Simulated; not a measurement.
Species: the francium ion Fr2+. Configuration: [Hg] 6p4 7f1 (not the ground configuration). Method: Dirac Kohn-Sham, PBE, spin-unpolarised, spherical densities, finite nucleus; open shells fill j = l - 1/2 first; Fermi nuclear charge, rms radius 5.6951 fm; computed with a radial shooting solver on a logarithmic mesh with Libxc functionals.

Spin-orbit splittings of the eigenvalues, e(l+1/2) - e(l-1/2), with zeta = 2 splitting/(2l+1) and mean radii in bohr:

shell  occ.  splitting (eV)  zeta (eV)  <r> j=l-1/2  <r> j=l+1/2
2p        6            2909       1939      0.05011      0.05967
3p        6           660.0      440.0       0.1506       0.1679
3d       10           137.6      55.02       0.1453       0.1505
4p        6           167.0      111.3       0.3495       0.3849
4d       10           31.07      12.43       0.3850       0.3959
4f       14           7.621      2.177       0.3944       0.4001
5p        6           35.79      23.86       0.7890       0.8713
5d       10           4.992      1.997        1.013        1.045
6p        4           5.432      3.621        1.935        2.149
7f        1         0.02379   0.006798        11.29        11.31

Cost: the calculation behind this took 0.15 s of wall time on one thread (processor not recorded).
